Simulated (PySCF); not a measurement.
**Assigning NMR signals**

Atoms are numbered as in `[CH3:1][C:2]([CH3:3])([CH3:4])[SiH2:5][CH2:6][NH2:7]`. Each H is labelled by its parent atom.

- B3LYP/pcSseg-1 with gauge-including orbitals
- geometry: PBE0-D3(BJ)/def2-SVP
- code: PySCF 2.14.0 with density-fitted response routines
- non-relativistic Hamiltonian, no solvent model, a single conformation, fast rotation and ring inversion assumed for equivalent nuclei

References, each an isolated molecule treated in the same way: TMS for 13C (179.24 ppm), 1H (31.38 ppm).

(1) Assign these signals to the numbered atoms. 13C{1H} NMR (computed): δ 30.8 (CH2), 29.3 (CH3), 19.7 (C).

(2) Assign these signals to the numbered atoms. 1H NMR (500 MHz, computed): δ 3.72 (t, 2H), 2.59 (t, 2H), 1.17 (s, 9H), 0.17 (br s, 2H).

Results:

(1) 
| δ (ppm) | atoms | environment | reason |
| --- | --- | --- | --- |
| 30.8 | C6 | sp3 CH2 bonded to N and Si | pulled downfield by the heteroatom |
| 29.3 | C1/C3/C4 | methyl carbon | a saturated carbon with 1 carbon neighbour and no heteroatom attached |
| 19.7 | C2 | fully substituted sp3 carbon bonded to Si | – |

C6 and C1/C3/C4 lie closer than the usual error of such a calculation, so a measured spectrum could show them in the other order.

(2) 
```tsv
δ (ppm)	atoms	environment	reason
3.72	H(Si5)	hydrogen on a silicon bonded to 2 C	–
2.59	H(C6)	hydrogen on an sp3 CH2 bonded to N and Si	its carbon carries N, which withdraws density
1.17	H(C1)/H(C3)/H(C4)	hydrogen on a methyl carbon	–
0.17	H(N7)	hydrogen on an amine nitrogen	exchangeable, gas-phase position
```

OH/NH shifts are gas-phase values; hydrogen bonding in solution moves them, usually downfield. Shifts are as computed. Against solution values, carbons near 30 ppm lie about +2 ppm off and those near 130 ppm about +6 ppm. Of 1211 compounds with measured shifts, 218 miss one by over three times the rms of a fit or turn the order of signals round; such compounds aren't used in these exercises. No couplings were computed; multiplicities are counted from neighbouring protons, with m where these are inequivalent, close in shift, in a saturated or five-membered ring or joined by F or P, and br s for small geminal =CH2 splittings.

Timing: the B3LYP/pcSseg-1 NMR shielding run behind this (22 atoms in its input) took 60 s (wall time) on one thread of Arm Neoverse N1, with a peak memory of 1 GiB. The host was shared, so the time is rough.
